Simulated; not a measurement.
**Computed against measured: atomisation enthalpy at 298 K**

6 molecules with oxygen; the atomisation enthalpy at 298 K in kJ/mol, computed less measured. Shapes, held fixed at every level: PBE0-D4/def2-TZVP. Flexible molecules stand in one conformer, not always the lowest. Thermal terms are harmonic and unscaled (PBE0-D4/def2-TZVP); the spin-orbit lowering of the free atoms is taken from their spectra. Programs: an electronic-structure code. Measured values: Active Thermochemical Tables, CRC Handbook of Chemistry and Physics.

Levels: A = PBE-D4/def2-TZVPP; B = BHLYP-D4/def2-TZVPP; C = r2SCAN0-D4/def2-TZVPP.

```csv
molecule,from tabulated heats,A,B,C
H2O (water),927,0,-59,-41
CH2O2 (formic acid),2030,+89,-131,-66
C2H4O2 (acetic acid),3236,+110,-155,-70
C2H6O (SMILES COC),3175,+56,-95,-47
C3H8O (1-propanol),4399,+73,-127,-56
C5H8O2 (methyl crotonate),6169,+199,-231,-94
```

**Question.** Which level does best on this set, which worst, and which err to one side?

**Answer.** 
```csv
level,kind,mean error,mean absolute error,worst case
PBE-D4/def2-TZVPP,GGA,+87.8,87.8,C5H8O2
BHLYP-D4/def2-TZVPP,global hybrid,-133.0,133.0,C5H8O2
r2SCAN0-D4/def2-TZVPP,global hybrid,-62.3,62.3,C5H8O2
```

On this set r2SCAN0-D4/def2-TZVPP has the smallest mean absolute error and BHLYP-D4/def2-TZVPP the largest. PBE-D4/def2-TZVPP is too high in 5 of 6; BHLYP-D4/def2-TZVPP is too low in 6 of 6; r2SCAN0-D4/def2-TZVPP is too low in 6 of 6. The set is small.

Cost: 24 timed runs behind this (inputs of 3 to 15 atoms) took 0.25 s to 4.3 min of wall time each (median 2.1 s), on 2 to 4 threads of various AMD EPYC and Arm Neoverse processors (where recorded), plus one NVIDIA H100 GPU for 4 of the runs. Some hosts and some GPUs were shared, so the times are rough. The program was a development build.
